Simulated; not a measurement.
Question: These are the eigenvalues of the occupied orbitals of an atom or ion with whole-number occupations (eV). All-electron calculation, non-relativistic Kohn-Sham, TPSS, spin-polarised, spherical densities, point nucleus; meta-GGA in the generalised Kohn-Sham scheme. Program: a radial shooting solver on a logarithmic mesh with Libxc functionals.

orbital  eigenvalue
1s down   -112006.8
1s up     -112006.8
2s up     -21414.74
2s down   -21414.57
2p up     -20812.56
2p down   -20812.45
3s up     -7069.012
3s down   -7064.175
3p up     -6779.920
3p down   -6775.533
3d up     -6245.224
3d down   -6242.026
4s up     -3181.492
4s down   -3177.287
4p up     -3046.072
4p down   -3041.660
4d up     -2800.788
4d down   -2795.790
4f up     -2486.595

Which element is it, and in what charge state? The configuration may be excited. Open shells, if any, are filled with parallel spins first.

Answer: Z = 96, curium, charge +48: Cm48+ in [Kr] 4d10 4f2. The list shows which subshells hold electrons but not how many an open one holds; the 1s level, -4116.2 hartree, gives Z - s = 90.7 by -(Z - s)^2/2, which with screening narrows Z to a few neighbours, and the depths of the outer levels then fix element, charge and occupations together.

Timing: the calculation behind this took 0.15 s of wall time on one thread (processor not recorded).
